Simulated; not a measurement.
Reactions of `C[SiH](F)[SiH2]S`.

Computed with an electronic-structure code on PBE0-D4/def2-TZVP structures; ΔE is electronic, products minus reactants. CCSD(T)/CBS is the MP2 limit (def2-TZVPP, def2-QZVPP) plus CCSD(T) − MP2 in def2-TZVPP, frozen cores. This one scheme is used for every species. DFT in def2-TZVPP. One conformer a species, not always the lowest.

| reaction | ωB97X-V (eV) | PBE0-D4 (eV) | B2PLYP (eV) |
| --- | --- | --- | --- |
| `C[SiH](F)[SiH2]S` → `CS[SiH](F)[SiH3]` | 0.47 | 0.47 | 0.47 |
| `C[SiH](F)[SiH2]S` + BH₃ → `B[SiH2][SiH](C)F` + H₂S | 0.63 | 0.57 | 0.63 |
| `C[SiH](F)[SiH2]S` + `CN=C(O)O` → `O[SiH](F)[SiH2]S` + `C/N=C(\C)O` | -1.10 | -1.04 | -1.18 |
| `C[SiH](F)[SiH2]S` → `C[SiH2]F` + `[SiH]S` | 1.72 | 1.75 | 1.45 |

Question: Give the CCSD(T)/CBS values in the same order. (Best estimate.)

Answer: The calculation gave: 0.48, 0.64, -1.21, 1.58 eV.

Largest T1 diagnostic: 0.016, for `[SiH]S`.

Wall-clock times of runs on species here: CCSD(T)/def2-TZVPP single point (10 runs), 0.3 s to 2.9 min each. They ran on 2 to 4 threads of various AMD EPYC, Arm Neoverse and Intel Xeon processors (where recorded), plus one NVIDIA H100 GPU for one of the runs. Some shared hosts and GPUs; development build.
